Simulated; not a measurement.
**Energy profile**

The step: CH₇InN₂ ([CH3][In]([NH2])[NH2]) → CH₄InN ([CH3][In][NH]) + NH₃ (still joined by a long In–N bond); bonds formed: N2–H4; bonds broken: N3–H4; bonds weakened to dative contacts: In1–N2 (atoms numbered as in the saddle structure below).

In1  (-0.481, -0.298, -0.152)
N2  (1.527, -0.163, 0.872)
N3  (-0.050, -2.006, 0.672)
H4  (1.045, -1.335, 1.022)
C5  (-1.279, 1.379, -1.162)
H6  (1.654, 0.372, 1.722)
H7  (2.389, -0.108, 0.344)
H8  (-0.576, -2.868, 0.692)
H9  (-0.634, 1.631, -2.005)
H10  (-2.283, 1.169, -1.528)
H11  (-1.312, 2.227, -0.478)
(Å)

Electronic energies by CCSD(T) at an estimated basis limit (MP2 extrapolated from triple and quadruple zeta, plus CCSD(T) − MP2 in triple zeta), on PBE0-D4/def2-TZVP structures; CH₇InN₂, closed shell; no counterpoise correction. Computed with an electronic-structure code (basis: def2-TZVPP and def2-QZVPP); correlated methods freeze the cores. Filled d shells of the heavier atoms are correlated. Core potentials replace the inner electrons of the atoms past krypton. The def2 sets are not built for correlating such inner shells, so the correlated values are less sure here. Extrapolation: Hartree–Fock as exp(−7.88 √X), correlation as X^−2.97.

(1) Give the profile in eV, counted from the start structure. (To be estimated.)

The T1 diagnostic stays at or below 0.024. The restricted Hartree–Fock reference is unstable towards an unrestricted one at one or more of these structures.

Answers

(1) Computed:
```
                                                                                                              point     eV
                                                                                                    start structure  0.000
                                                                                                             saddle  1.868
                                                                                                      end structure  1.370
separated: CH₄InN (linked as [CH3][In][NH]; In1, N3, C5, H8, H9, H10, H11; singlet) + NH₃ (N2, H4, H6, H7; singlet)  2.194
```

For scale, one of the runs: CCSD(T)/def2-TZVPP, 241 basis functions, launched by `dft run in.yaml --threads 8 --pin off --events-out ev --progress --plain --max-ram 19148MiB`. Hardware: 8 CPU threads of an Intel Xeon Platinum 8259CL, shared host. Wall time 64 s; peak host memory 5.3 GiB.
